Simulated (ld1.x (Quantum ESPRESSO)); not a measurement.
# plutonium (Pu): ultrasoft pseudisation with PBE, scalar-relativistic reference atom.

Pu (Z = 94), ultrasoft, made with ld1.x (Quantum ESPRESSO) 7.5 (PBE, scalar-relativistic). Core [Xe] 4f14 5d10, reference 5f5.5 6s2 6p6 6d0.5 7s2 7p0. Waves: 6s (bound): rcut 1.90, rcutus 2.55 bohr; 7s (bound): rcut 1.90, rcutus 2.55 bohr; 6p (bound): rcut 2.30, rcutus 2.65 bohr; 7p (bound, empty): rcut 2.30, rcutus 2.65 bohr; 6d (bound): rcut 3.25, rcutus 3.80 bohr; 6d channel at 0.4 Ry: rcut 3.25, rcutus 3.80 bohr; 5f (bound): rcut 1.00, rcutus 1.10 bohr; 5f channel at 1.35 Ry: rcut 1.00, rcutus 1.10 bohr. Local part: all-electron potential smoothed inside 1.15 bohr (lloc = -1). Core correction: a·sin(br)/r model core, default radius (core density twice the valence density). Augmentation charge: PSQ, radius 0.80 bohr.

All-electron outer shells of the reference configuration (PBE, scalar-relativistic, ld1.x):

| shell | level (eV) | outermost node (bohr) | outermost maximum (bohr) |
| --- | --- | --- | --- |
| 5p | -225.14 | 0.39 | 0.67 |
| 5d | -108.03 | 0.41 | 0.76 |
| 6s | -50.50 | 0.75 | 1.29 |
| 6p | -23.54 | 0.85 | 1.56 |
| 7s | -4.13 | 1.68 | 3.43 |
| 5f | -3.53 | 0.42 | 0.98 |
| 6d | -1.76 | 1.03 | 2.38 |
| 7p | -1.06 | 2.16 | 4.99 |

Task: Is a potential produced?

Result: No. ld1.x (Quantum ESPRESSO) 7.5 stopped with "chargeps: negative rho": the spherical valence density built from the smooth waves and the augmentation charge turned negative at some radius.

The run behind this lasted 0.32 s of wall time on one thread (processor not recorded).
